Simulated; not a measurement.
**Molecular dynamics of ClH₅MgOSi**

Input file:

```yaml
crystal:
  periodic: [false, false, false]
  atoms:
    - { symbol: Mg, position_ang: [-1.175023, -0.78755, -0.704398] }
    - { symbol: O, position_ang: [-0.987028, -1.044077, 1.147935] }
    - { symbol: Cl, position_ang: [-2.186431, -1.175954, -2.624038] }
    - { symbol: H, position_ang: [-0.059657, -0.231283, 0.843959] }
    - { symbol: Si, position_ang: [1.082205, 0.886491, -0.083414] }
    - { symbol: H, position_ang: [-1.164616, -1.381185, 2.035232] }
    - { symbol: H, position_ang: [2.047957, 0.308084, -1.073212] }
    - { symbol: H, position_ang: [1.879207, 1.261108, 1.12826] }
    - { symbol: H, position_ang: [0.563484, 2.164366, -0.670425] }
basis:
  gaussian: { orbitals: def2-SVP }
hamiltonian:
  xc: b3lyp
  dispersion: d4
md:
  timestep: 0.5
  n_steps: 200
  ensemble: nve
  temperature: 100.0
  initial_velocities: maxwell_boltzmann
  seed: 5410
```

Run as:

```bash
$ dft run input.yaml --threads 2 --pin off --max-ram 3072MiB --backend cpu --events-out ev --progress --plain --runs-dir out
```

It starts at the highest image of a converged band, a first-order saddle point between two minima.

Output, in part (step lines, the closing report, with atoms numbered from 0):

```
md step     0: t =     0.00 fs  T =   100.0 K  F+E_penalty+E_count = -27966.98073466 eV  E_kin = 0.090482 eV  conserved = -27966.89025266 eV  (25 SCF iters)
[... lines left out ...]
Total energy: -27967.83374087 eV, -1027.7989326984 hartree
Atom 0 at    -1.853473    -1.420607    -0.387779 Å, force    -0.035744    -0.083151     0.237608 eV/Å
Atom 1 at    -1.913187    -1.899789     1.372179 Å, force    -0.249969     0.066747    -1.192217 eV/Å
Atom 2 at    -1.973524    -1.005685    -2.574104 Å, force     0.025781    -0.061716     0.343629 eV/Å
Atom 3 at     0.528541     0.958873    -0.415477 Å, force    -0.625874    -0.173188     0.191335 eV/Å
Atom 4 at     1.837721     1.614055    -0.473870 Å, force     0.056655     0.175042    -0.113168 eV/Å
Atom 5 at    -1.410531    -1.645035     2.134781 Å, force     0.317599     0.135114     0.600154 eV/Å
Atom 6 at     2.663038     0.646094    -1.236357 Å, force     0.326611     0.093572    -0.011019 eV/Å
Atom 7 at     2.339476     1.838384     0.917212 Å, force     0.043412    -0.017424    -0.155966 eV/Å
Atom 8 at     1.666824     2.909405    -1.207080 Å, force     0.141529    -0.134996     0.099645 eV/Å
Dipole moment:     0.322636     0.194097     0.345945 e Å
```

The steps, from the saved trajectory:

```tsv
time (fs)	T (K)	potential energy less start (eV)	conserved less start (meV/atom)
0.0	100	0.000	0.00
3.0	89	0.010	0.03
6.0	104	-0.003	0.04
9.0	191	-0.083	0.00
12.0	240	-0.127	-0.04
15.0	266	-0.149	0.06
18.0	417	-0.287	-0.09
21.0	373	-0.246	0.06
24.0	578	-0.433	-0.12
27.0	554	-0.410	0.11
30.0	806	-0.640	-0.12
33.0	767	-0.603	0.04
36.0	894	-0.718	-0.02
39.0	911	-0.735	-0.04
42.0	891	-0.715	0.01
45.0	972	-0.789	-0.03
48.0	923	-0.744	0.04
51.0	1042	-0.852	-0.04
54.0	1049	-0.859	-0.02
57.0	1019	-0.831	0.04
60.0	1108	-0.912	-0.06
63.0	1027	-0.838	0.04
66.0	1081	-0.888	0.02
69.0	1114	-0.918	-0.06
72.0	997	-0.811	0.04
75.0	1058	-0.867	-0.04
78.0	965	-0.782	0.04
81.0	987	-0.803	0.01
84.0	1081	-0.888	-0.07
87.0	977	-0.793	0.07
90.0	1050	-0.860	-0.05
93.0	981	-0.797	0.00
96.0	951	-0.770	0.04
99.0	1050	-0.860	-0.04
```

All steps were run. The conserved energy stayed within 0.13 meV per atom of its start (net change -0.05 meV per atom), so the integration is sound. The system heated up, since it started high on the potential surface and ran downhill. A run of 0.1 ps of so small a system gives no equilibrium averages. The orbitals stay closed-shell, which can raise the energy where a bond breaks towards radicals; this wasn't checked here.

The step under study would form Mg1–Si5, O2–H4 and break Mg1–O2, H4–Si5. These pairs go: Mg1–Si5 2.88 → 4.78 Å, O2–H4 1.27 → 4.16 Å, Mg1–O2 1.88 → 1.83 Å, H4–Si5 1.85 → 1.47 Å. In the last frame they stand as before the step (other bonds may differ from the relaxed reactants and products). Also parted: Mg1–H4 1.99 → 3.37 Å. It ends as ClHMgO + H4Si. Pairs count as bonded within 1.25 times the sum of covalent radii (0.12 Å more for H–H).

Last frame:

```xyz
9
Properties=species:S:1:pos:R:3
Mg -1.853 -1.421 -0.388
O -1.913 -1.900 1.372
Cl -1.974 -1.006 -2.574
H 0.528 0.959 -0.415
Si 1.838 1.614 -0.474
H -1.411 -1.645 2.135
H 2.663 0.646 -1.236
H 2.340 1.838 0.917
H 1.667 2.909 -1.207
```

Run time: 6.4 min on 2 threads of Arm Neoverse V2 (shared host), peak memory 0.18 GiB.
